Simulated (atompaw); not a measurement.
## Building the PAW (atompaw) potential for Cm (PBE, scalar-relativistic).

| Item | Value |
| --- | --- |
| Element | curium |
| Generator | atompaw 4.2.0.5 |
| Type | PAW |
| Functional | PBE |
| Relativity | scalar-relativistic |
| Frozen core | [Xe] 4f14 |
| Valence charge | 28 |
| Reference configuration | 5d10 5f7 6s2 6p6 6d1.5 7s1.5 7p0 |
| Partial waves | 6s (bound); 7s (bound); 6p (bound); 7p (bound, empty); 5d (bound); 6d (bound); 5f (bound); 5f channel at -0.1 Ry |
| Local potential | bessel scheme, radius 2.90 bohr |
| Core correction | smooth core density matched at 1.28 bohr |
| Augmentation charge | sinc compensation charge, radius 2.25 bohr; PAW radius 2.90 bohr; waves and projectors: bloechl |

* Cutoffs needed: 45 Ry and 50 Ry (the cutoffs (Ry, on a coarse ladder) from which the occupation-weighted sum of valence levels, in a spherical-Bessel basis at the reference potential, stays within 10 and 1 mRy of its value at 400 Ry)
* Ghost test: no extra level below or beside the all-electron valence levels (s, p, d, f tested) (spherical-Bessel basis up to 400 Ry, 20 bohr box)
* Lowest eigenvalue of the overlap operator: 0.40 (s channel)
* Overlap eigenvalues printed by atompaw (projector basis): 0.219, 0.651, 1.12, 2.5, 6.13, 9.03, 22, 211
* Share of each valence orbital outside the PAW sphere: 6s 0 %, 7s 75 %, 6p 3 %, 7p 96 %, 5d 0 %, 6d 51 %, 5f 2 %

Run time: the atompaw run behind this needed 23 s (wall time) on one thread (processor not recorded).
